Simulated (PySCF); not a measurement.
Unrelated species, one level of theory. The calculation used TDDFT CAM-B3LYP/def2-SVPD, vertical, gas phase, core orbitals frozen in the response in PySCF 2.14.0, density-fitted response routines. Geometries: PBE0-D3(BJ)/def2-SVP; one conformer of each isolated species. Triplets are in the Tamm–Dancoff approximation. Relativistic effects are left out although some hold elements past zinc. Ions are computed without counter-ions or solvent.

Question: Rank by computed lowest singlet excitation energy, lowest first.
A. `OC[C@H](F)c1ccccc1`
B. `CCc1cccc(O)c1F`
C. `[H]/N=C\C(=C)C`
D. `C=CO[SiH2]Br`
E. `C#CC#[NH+]`
F. `C=[N][GeH2][PH2]`
G. `[SiH3]O[SiH2]C[SiH]1NCCN1`
H. `[CH3][Al@@H-]1[CH2]CC[N+]1(C)C`

Answer: F (4.22 eV), E (4.65 eV), C (4.84 eV), B (5.24 eV), A (5.43 eV), G (6.03 eV), H (6.41 eV), D (6.57 eV).

```csv
SMILES,S1 (eV),α (au),gap (eV),HOMO (eV),first f ≥ 0.01 (nm),f (S1),S1 mainly
C=[N][GeH2][PH2],4.22,80.7,8.75,-8.46,191,0.000,H→L (85%)
C#CC#[NH+],4.65,36.7,9.30,-16.50,147,0.000,H-1/H→L/L+1 (≥87%)
[H]/N=C\C(=C)C,4.84,59.2,8.73,-8.93,199,0.004,H-1→L (93%)
CCc1cccc(O)c1F,5.24,97.7,8.59,-7.88,237,0.021,H→L (64%)
OC[C@H](F)c1ccccc1,5.43,96.9,9.06,-8.60,204,0.000,H→L+1 (43%)
[SiH3]O[SiH2]C[SiH]1NCCN1,6.03,126.8,9.08,-7.99,200,0.003,H→L (29%)
[CH3][Al@@H-]1[CH2]CC[N+]1(C)C,6.41,106.5,8.88,-7.98,193,0.019,H→L (73%)
C=CO[SiH2]Br,6.57,74.3,9.30,-8.64,189,0.083,H→L (85%)
```

H and L stand for HOMO and LUMO. A slash joins orbitals within 0.01 eV of each other, whose weights are summed (≥ marks a lower bound).

Mean S1 by what the SMILES shows (count): single bonds only 6.22 eV (2); an aromatic ring 5.33 eV (2); a double or triple bond but no aromatic ring 5.07 eV (4).

- `C=[N][GeH2][PH2]`: Löwdin shares by element: HOMO nitrogen 49%, carbon 15%, phosphorus 11%, germanium 9% (atoms not listed hold the other 16%); LUMO carbon 38%, nitrogen 32%, phosphorus 8%, hydrogen 6% or more (atoms not listed hold the other 16%).
- `C#CC#[NH+]`: Löwdin shares by element: HOMO (one of a set within 0.03 eV) carbon 84%, nitrogen 13%; LUMO (one of a set within 0.03 eV) carbon 70%, nitrogen 24%.
- `[H]/N=C\C(=C)C`: Löwdin shares by element: HOMO carbon 68% or more, nitrogen 17% (atoms not listed hold the other 15%); LUMO carbon 62% or more, nitrogen 22% (atoms not listed hold the other 16%).
- `CCc1cccc(O)c1F`: Löwdin shares by element: HOMO carbon 49% or more, oxygen 18% (atoms not listed hold the other 33%); LUMO carbon 60% or more (atoms not listed hold the other 40%).
- `OC[C@H](F)c1ccccc1`: Löwdin shares by element: HOMO carbon 63% or more (atoms not listed hold the other 37%); LUMO carbon 69% or more (atoms not listed hold the other 31%).
- `[SiH3]O[SiH2]C[SiH]1NCCN1`: Löwdin shares by element: HOMO nitrogen 61%, carbon 16% or more (atoms not listed hold the other 23%); LUMO silicon 41%, hydrogen 8% or more (atoms not listed hold the other 51%).
- `[CH3][Al@@H-]1[CH2]CC[N+]1(C)C`: Löwdin shares by element: HOMO carbon 57% or more, aluminium 18% (atoms not listed hold the other 24%); LUMO aluminium 26%, carbon 15% or more, hydrogen 6% or more (atoms not listed hold the other 53%).
- `C=CO[SiH2]Br`: Löwdin shares by element: HOMO carbon 66%, oxygen 22%; LUMO bromine 42%, silicon 22%, oxygen 8%, hydrogen 8% or more (atoms not listed hold the other 20%).

Timing: 8 timed runs behind this (TDDFT CAM-B3LYP/def2-SVPD; inputs of 6 to 24 atoms) took 12 s to 8.8 min of wall time each (median 2.8 min), on one thread of Arm Neoverse V1 or Arm Neoverse V2 (where recorded). Some hosts were shared with other jobs, which can slow a run.
